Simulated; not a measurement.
Calculated with an electronic-structure code (gas phase, PBE0-D4/def2-TZVP geometries, no zero-point term in ΔE). CCSD(T)/CBS is the MP2 limit (def2-TZVPP, def2-QZVPP) plus CCSD(T) − MP2 in def2-TZVPP, frozen cores. This one scheme is used for every species. DFT in def2-TZVPP. B3LYP here is the variant with VWN-RPA as its local correlation; programs differ in this. Each species was taken in one conformer, which may not be the lowest.

Reaction (ligand exchange at the Si–C bond): `CC[SiH](C)F` + `BO` → `BO[SiH](C)F` + `CC`

```json
{"species": "`CC[SiH](C)F`", "B3LYP energy (Eh)": "-509.29210"}
{"species": "`BO`", "B3LYP energy (Eh)": "-101.96141"}
{"species": "`BO[SiH](C)F`", "B3LYP energy (Eh)": "-531.43155"}
{"species": "`CC`", "B3LYP energy (Eh)": "-79.86621"}
```

Question: Work out ΔE.

Answer: ΔE = (-531.43155) + (-79.86621) − (-509.29210) − (-101.96141) = -0.04425 Eh = -1.20 eV. CCSD(T)/CBS gives -1.15 eV.

Largest T1 diagnostic among the species: 0.014.

In def2-TZVPP, CCSD(T) changes the Hartree–Fock value by +0.25 eV (the triples alone add +0.03 eV) and MP2 changes it by +0.24 eV. The D4 term adds +0.05 eV with B3LYP and +0.03 eV with PBE0; it sums over pairs of atoms, weighted by their polarisabilities, and B3LYP, whose exchange is more repulsive, gets the larger term.

Wall-clock times of runs on species here (5 to 14 atoms): PBE0-D4/def2-TZVPP single point (4 runs), 0.65 to 2.4 s each on 2 to 4 threads; CCSD(T)/def2-QZVPP single point (2 runs), 37 s to 4.8 min each on 2 threads. They ran on AMD EPYC 9R45 or Arm Neoverse V2 (where recorded). Some hosts were shared with other jobs. The program was a development build.
